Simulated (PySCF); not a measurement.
**How exact exchange moves a shielding**

Molecule: `[BH2][GeH2][O][GeH3]`, BGe2H7O.

Geometry:
```csv
atom,x (Å),y (Å),z (Å)
B1,2.232,0.640,-0.428
Ge2,1.253,-0.970,0.400
O3,-0.510,-0.960,0.108
Ge4,-1.576,0.401,-0.285
H5,1.642,1.562,-0.939
H6,3.438,0.687,-0.390
H7,1.470,-0.980,1.934
H8,1.754,-2.316,-0.163
H9,-1.364,0.815,-1.756
H10,-3.009,-0.104,-0.058
H11,-1.258,1.596,0.641
```

GIAO shieldings (ppm, equivalent atoms averaged) in PySCF 2.14.0 with density-fitted response routines on the PBE0-D3(BJ)/def2-SVP geometry, basis pcSseg-2, gas phase, non-relativistic:

| functional | exact exchange (%) | σ(B1) | σ(Ge2) | σ(Ge4) | σ(O3) |
| --- | --- | --- | --- | --- | --- |
| BLYP | 0 | -40.2 | 1293.7 | 1330.3 | 333.2 |
| BP86 | 0 | -36.6 | 1304.4 | 1337.9 | 340.0 |
| PBE | 0 | -40.7 | 1314.4 | 1348.7 | 341.1 |
| B3LYP | 20 | -32.5 | 1350.1 | 1381.8 | 350.9 |
| PBE0 | 25 | -29.8 | 1385.6 | 1413.4 | 361.3 |
| BHandHLYP | 50 | -21.0 | 1433.4 | 1459.4 | 371.4 |
| HF | 100 | 1.4 | 1567.1 | 1585.5 | 395.4 |

(1) Fit each shielding as a line in the percentage of exact exchange.

(2) What does the line predict for mPW1PW91 (25 %), and what does the run give?

## Answers

(1) σ(B1) = -39.7 + 0.40 x (rms 1.4 ppm); σ(Ge2) = 1305.3 + 2.62 x (rms 8.5 ppm); σ(Ge4) = 1339.6 + 2.46 x (rms 7.4 ppm); σ(O3) = 340.0 + 0.58 x (rms 3.9 ppm). The functionals also differ in their semilocal parts, which the line can't hold; Hartree–Fock has no correlation at all.

(2) σ(B1): -29.7 predicted, -27.9 computed; σ(Ge2): 1370.8 predicted, 1380.3 computed; σ(Ge4): 1401.1 predicted, 1407.9 computed; σ(O3): 354.5 predicted, 359.9 computed ppm.

Timing: 8 timed runs behind this (inputs of 11 atoms) took 22 to 69 s of wall time each (median 43 s), on one thread of AMD EPYC 9R45 or Arm Neoverse V1. Of these: BHandHLYP/pcSseg-2 NMR shielding, 22 s; PBE0/pcSseg-2 NMR shielding, 22 s; HF/pcSseg-2 NMR shielding, 37 s; B3LYP/pcSseg-2 NMR shielding, 49 s; PBE/pcSseg-2 NMR shielding, 66 s; BLYP/pcSseg-2 NMR shielding, 69 s. This isn't a like-for-like benchmark. The hosts were shared, so the times are rough.
